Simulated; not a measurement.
Reactions of C₂H₉OPSi (`COC[SiH2]P`).

Program: an electronic-structure code. Geometries: PBE0-D4/def2-TZVP. ΔE: electronic, gas phase. CCSD(T)/CBS is the MP2 limit (def2-TZVPP, def2-QZVPP) plus CCSD(T) − MP2 in def2-TZVPP, frozen cores. This one scheme is used for every species. DFT in def2-TZVPP. B3LYP here is the variant with VWN-RPA as its local correlation; programs differ in this. For Se outer-core shells are correlated without core-valence functions, which leaves a few kJ/mol of doubt a bond. Scalar relativity is left out up to krypton. Each species was taken in one conformer, which may not be the lowest.

```json
{"reaction": "`COC[SiH2]P` + HCl → `P[SiH2]Cl` + `COC`", "CCSD(T)/CBS(def2) (eV)": "-1.13"}
{"reaction": "`COC[SiH2]P` + HCl → `P[SiH2]CCl` + CH₃OH", "CCSD(T)/CBS(def2) (eV)": "?"}
{"reaction": "`COC[SiH2]P` + H₂Se → `P[SiH2][SeH]` + `COC`", "CCSD(T)/CBS(def2) (eV)": "-0.83"}
{"reaction": "`COC[SiH2]P` + `O=CO` → `COCOC=O` + `[SiH3]P`", "CCSD(T)/CBS(def2) (eV)": "0.37"}
{"reaction": "`COC[SiH2]P` + CH₃NH₂ → `CNCOC` + `[SiH3]P`", "CCSD(T)/CBS(def2) (eV)": "0.16"}
```

Problem. Fill in the missing values. (Best estimate.)

Solution. The program gave: `COC[SiH2]P` + HCl → `P[SiH2]CCl` + CH₃OH: -0.24 eV.

Largest T1 diagnostic: 0.016, for `O=CO`.

Wall-clock times of runs on species here (2 to 14 atoms): PBE0-D4/def2-TZVPP single point (13 runs), 0.2 to 5 s each; PBE0-D4/def2-TZVP vibrational analysis (12 runs), 1.5 s to 3.4 min each. They ran on 2 to 4 threads of various AMD EPYC, Arm Neoverse and Intel Xeon processors (where recorded). Some hosts were shared, so the times are rough. The program was a development build.
